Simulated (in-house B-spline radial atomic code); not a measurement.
**Excitations of the radon ion Rn⁶⁺ by several methods**

Full response, energies in eV; labels give the largest channel, * marks a mixed state, a dash one above the method's threshold, and an imaginary frequency an unstable closed-shell reference. Computed with a B-spline radial code for spherical atoms: linear response of the closed shell [Xe] 4f14 5d10 6s2 with each method's own kernel (bare exchange for TDHF, static screening on G0W0 levels for BSE, the adiabatic kernel for functionals); scalar-relativistic (spin-free one-electron X2C), finite nucleus, no spin-orbit coupling, no double excitations, S, P, D and F terms only; shells from n = 4 respond. Only terms of natural parity with L up to 3 were computed.

Spin-orbit coupling is strong here, so these LS terms don't match observed levels.

```tsv
method	6s → 6p 3P	6s → 6p 1P	6s → 5f 3F	α (bohr³)
TDHF	15.074	19.606	36.08	5.176
BSE on G0W0@HF	16.715	20.845	39.06	4.734
LDA VWN5	17.655	21.137	37.31	4.596
PBE	17.415	21.041	36.71	4.642
PBE0	16.956	20.705	36.60	4.762
B3LYP (VWN-RPA)	?	?	?	?
CAM-B3LYP	16.894	20.710	36.83	4.726
LC-wPBE	16.782	20.530	36.57	4.779
wB97X	17.396	20.321	37.02	4.846
HSE06	16.946	20.667	36.63	4.764
BHandHLYP	16.442	20.443	36.59	4.842
BLYP	17.310	21.084	36.77	4.611
PBEsol	17.383	21.033	36.79	4.65
BP86	17.383	20.969	36.73	4.665
LDA exchange-only	17.034	21.021	36.92	4.63
B97-1	?	?	?	?
RPBE	17.342	21.012	36.50	4.666
OLYP	17.124	21.107	36.15	4.652
```

**Question.** What does B97-1 give?

**Answer.** 6s → 6p 3P: 17.613; 6s → 6p 1P: 20.780; 6s → 5f 3F: 37.00; α: 4.738 (eV, bohr³).

**Question.** What does B3LYP (VWN-RPA) give?

**Answer.** 6s → 6p 3P: 17.038; 6s → 6p 1P: 20.835; 6s → 5f 3F: 36.77; α: 4.7 (eV, bohr³).

Run times: 16 timed runs behind this took 4.2 to 8 s of wall time each (median 5.2 s), on one thread of Arm Neoverse N1. The hosts were shared with other jobs.
